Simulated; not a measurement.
An input meant for GaH₂I (charge 0, singlet).

```yaml
crystal:
  periodic: [false, false, false]
  atoms:
    - {symbol: Ga, position_ang: [0.103518, 0.173048, -0.000491]}
    - {symbol: H, position_ang: [1.196319, 0.062689, 0.007948]}
    - {symbol: H, position_ang: [-0.429649, 0.933148, -0.012097]}
    - {symbol: I, position_ang: [-0.684498, -1.334851, 0.005414]}
basis:
  gaussian: {orbitals: def2-TZVPP, final_grid: {core_spheres: 20, valence_spheres: 16, degree: 47}}
hamiltonian: {xc: {name: wB97X-V}, pseudopotentials: {relativity: scalar}}
scf: {omitted_lower_state_checks: [starts]}
output: {forces: true}
```

```sh
$ dft run in.yaml --threads 4 --pin off --events-out ev --progress --plain --max-ram 3916MiB
```

Output, abridged:

```
Functional definition: wB97X-V
910 factors; their error is unknown
194 factors; integrals over basis functions are off by at most 2.0e-5 eV
mean field evaluation 1: about -60893.9995 eV, gradient 2.6e1 eV
mean field evaluation 2: about -60894.2868 eV, gradient 2.5e1 eV
mean field evaluation 4: about -60894.6981 eV, gradient 1.0e0 eV
mean field evaluation 8: about -60894.9866 eV, gradient 1.2e-1 eV
mean field evaluation 16: about -60894.9867 eV, gradient 2.5e-5 eV
mean field -60894.98665634 eV, -2237.8494835161 hartree, gradient 2.5e-5 eV, S^2 0.000000; 0 other end points of the search recorded, 0 dependent functions left out
reference -60894.98665483 eV, -2237.8494834604 hartree; 29, 29 occupied and 97, 97 virtual orbitals, 910 factors
Total energy: -60894.98665483 eV, -2237.8494834604 hartree
Relativity: scalar
Atom 0 at     0.103518     0.173048    -0.000491 Å, force    27.165153     7.394750     0.221881 eV/Å
Atom 1 at     1.196319     0.062689     0.007948 Å, force    20.594852    -1.161280     0.156706 eV/Å
Atom 2 at    -0.429649     0.933148    -0.012097 Å, force   -24.971006    37.148253    -0.551450 eV/Å
Atom 3 at    -0.684498    -1.334851     0.005414 Å, force   -22.789000   -43.381723     0.172863 eV/Å
Dipole moment:    -0.001156     0.049212     0.000008 e Å
Checks for a lower state left out: starts
```

Task: What is wrong with this run?

Result: The geometry is squeezed to about two thirds of its size. The run converged. The result belongs to that input, not to the species as meant.

The run behind this (4 atoms in its input) needed 2.4 s (wall time) on 4 threads of Arm Neoverse V2. The host was shared, so the time is rough. The program was a development build.
